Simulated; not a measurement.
`N=C([SiH3])CCl` + H₂ → `N=CCCl` + SiH₄  (hydrogenolysis of a C–Si bond)

Computed with an electronic-structure code on PBE0-D4/def2-TZVP structures; ΔE is electronic, products minus reactants. CBS: MP2 limit from def2 TZ/QZ plus the TZ coupled-cluster correction, frozen cores. This one scheme is used for every species. Each species was taken in one conformer, which may not be the lowest.

```tsv
species	CCSD(T)/CBS(def2) energy (Eh)
`N=C([SiH3])CCl`	-883.24207
H₂	-1.17544
`N=CCCl`	-592.96677
SiH₄	-291.46306
```

(1) Work out ΔE.

Largest T1 diagnostic among the species: 0.012.

Answers

(1) ΔE = (-592.96677) + (-291.46306) − (-883.24207) − (-1.17544) = -0.01232 Eh = -32.3 kJ/mol.

The D4 term adds +11.9 kJ/mol with B3LYP and +6.6 kJ/mol with PBE0; it sums over pairs of atoms, weighted by their polarisabilities, and B3LYP, whose exchange is more repulsive, gets the larger term. In def2-TZVPP, CCSD(T) changes the Hartree–Fock value by +27.6 kJ/mol (the triples alone add +6.1 kJ/mol) and MP2 changes it by +34.1 kJ/mol.

B3LYP here is the variant with VWN-RPA as its local correlation; programs differ in this.

Wall times of runs on species here (2 to 11 atoms): PBE0-D4/def2-TZVPP single point (4 runs), 0.05 to 3.1 s each; CCSD(T)/def2-TZVPP single point (4 runs), 0.1 s to 2.5 min each. They ran on 2 to 4 threads of Arm Neoverse V1 or Arm Neoverse V2 (where recorded). Some hosts were shared, and the program was a development build.
